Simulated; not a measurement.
Reactions of C$_{2}$H$_{7}$AlBF, SMILES `C[CH]([AlH2])BF`.

Gas-phase electronic energies from the program, PBE0-D4/def2-TZVP geometries. CCSD(T)/CBS is the MP2 limit (def2-TZVPP, def2-QZVPP) plus CCSD(T) − MP2 in def2-TZVPP, frozen cores. This one scheme is used for every species. Functionals use def2-TZVPP. One conformer a species, not always the lowest.

| reaction | CCSD(T)/CBS(def2) (kcal/mol) |
| --- | --- |
| `C[CH]([AlH2])BF` + `O[SiH2][SiH3]` → `FBO[SiH2][SiH3]` + `C[CH2][AlH2]` | ? |
| `C[CH]([AlH2])BF` + `CC(=O)O` → `CC(=O)OBF` + `C[CH2][AlH2]` | -18.1 |
| `C[CH]([AlH2])BF` + CH₃OH → `COBF` + `C[CH2][AlH2]` | -27.6 |
| `C[CH]([AlH2])BF` + `NBCN` → `NBBF` + `C[CH]([AlH2])CN` | 23.5 |

(1) Fill in the missing values. (Estimate.)

Largest T1 diagnostic: 0.015, for `NBBF`.

Answers

(1) The program gave: `C[CH]([AlH2])BF` + `O[SiH2][SiH3]` → `FBO[SiH2][SiH3]` + `C[CH2][AlH2]`: -27.7 kcal/mol.

Wall-clock time of a run on species here: CCSD(T)/def2-QZVPP single point, 87 s. It ran on 2 threads (processor not recorded). Development build of the program.
